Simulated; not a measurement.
Results of a calculation; reference values are marked as such.
Species: Cm52+. Configuration: [Kr] 4d8.

Code: a radial shooting solver on a logarithmic mesh with Libxc functionals. Model: scalar-relativistic Kohn-Sham, PBE, spin-polarised, spherical densities, finite nucleus; open shells are filled with parallel spins first (spin-orbit coupling, left out, can overturn this in heavy ions); Fermi nuclear charge, rms radius 5.8153 fm.

Energy parts (hartree):
| part | energy |
|---|---|
| total | -29268.7658 |
| kinetic | 35387.9246 |
| electron-nucleus | -70251.1068 |
| Hartree | 5994.5015 |
| exchange-correlation | -400.0851 |

Orbitals (lengths in bohr, moments of r in powers of bohr; <r^-3> diverges for s and p1/2):
orbital  occ.  eigenvalue (hartree)  <r^-3>  <1/r>      <r^2>
1s up       1             -4826.565       -  132.6  0.0002317
1s down     1             -4826.563       -  132.6  0.0002317
2s up       1             -996.0960       -  31.29   0.003440
2s down     1             -995.9853       -  31.29   0.003440
2p up       3             -832.7831   57050  25.52   0.003147
2p down     3             -832.6863   57060  25.52   0.003147
3s up       1             -325.2027       -  11.59    0.02170
3s down     1             -325.1480       -  11.59    0.02169
3p up       3             -280.0219   14390  9.989    0.02349
3p down     3             -279.9615   14390  9.990    0.02348
3d up       5             -244.0261    1536  9.211    0.01950
3d down     5             -243.9325    1536  9.211    0.01949
4s up       1             -145.4373       -  5.460    0.08833
4s down     1             -145.1904       -  5.459    0.08836
4p up       3             -129.2384    4704  4.851    0.09945
4p down     3             -128.9974    4699  4.849    0.09952
4d up       5             -115.0075   493.2  4.491     0.1001
4d down     3             -114.7646   492.9  4.490     0.1002

The highest occupied level is 4d down at -3122.9 eV. The spin density at the nucleus is -73.64 e/bohr^3 (1s -8.61, 2s -86.62, 3s 9.59, 4s 12.00). Summed over all electrons, <r^2> = 1.980 bohr^2, which gives a Langevin (diamagnetic) susceptibility term of -1.57 x 10^-6 cm^3/mol. The density falls to 0.001 e/bohr^3 at r = 0.84 bohr.

The run behind this took 0.18 s on one thread (processor not recorded).
